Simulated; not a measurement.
Rb V, configuration [Ar] 3d10 4s2 4p3. Calculated with a radial shooting solver on a logarithmic mesh with Libxc functionals: scalar-relativistic Kohn-Sham, BP86, spin-polarised, spherical densities, finite nucleus; open shells are filled with parallel spins first (spin-orbit coupling, left out, can overturn this in heavy ions); Fermi nuclear charge, rms radius 4.2036 fm.

Local quantities along the radius. ELF = 1/(1 + alpha^2) is the electron localisation function; alpha = (tau - tau_W)/tau_unif compares the Pauli kinetic energy density with that of the uniform gas (summed over spins). tau is taken from the large components.

```
   r/bohr * ELF (the largest magnitude, 1, reaches the edge; | marks zero)
 0.002031 |                                                      *
 0.002666 |                                                      *
 0.003472 |                                                      *
 0.004557 |                                                      *
 0.005981 |                                                      *
 0.007788 |                                                      *
  0.01022 |                                                      *
  0.01331 |                                                      *
  0.01747 |                                                      *
  0.02275 |                                                     *
  0.02986 |                                                 *
  0.03889 |                                      *
  0.05104 |                    *
    0.067 |                *
  0.08724 |                           *
   0.1145 |                                        *
   0.1491 |                                         *
   0.1957 |                          *
   0.2548 |             *
   0.3345 |                           *
   0.4356 |                                         *
   0.5717 |                                        *
   0.7504 |                      *
   0.9771 |           *
    1.283 |                                  *
     1.67 |                                              *
    2.192 |                                       *
    2.854 |            *
    3.747 |*
    4.879 *
```

On this mesh the ELF has minima near r = 0.058, 0.25, 0.98 bohr, which separate the shells, and maxima near 0.13 (0.78), 0.50 (0.78), 1.7 (0.85).

Self-consistent cycle (total energy in hartree, residual of the potential): 1: -2966.490199, 1e+01; 2: -2974.152713, 6e+00; 3: -2977.327339, 5e-01; 4: -2977.357549, 5e-01; 5: -2977.378047, 1e-01; 6: -2977.379741, 1e-02; 7: -2977.379737, 3e-03; 8: -2977.379733, 1e-04; 9: -2977.379733, 1e-04; 10: -2977.379733, 1e-04; 11: -2977.379733, 4e-06; 12: -2977.379733, 2e-07; 13: -2977.379733, 3e-07; 14: -2977.379733, 3e-08; 15: -2977.379733, 2e-08; 16: -2977.379733, 2e-08; 17: -2977.379733, 5e-09.

Timing: the run behind this took 0.21 s (wall time) on one thread (processor not recorded).
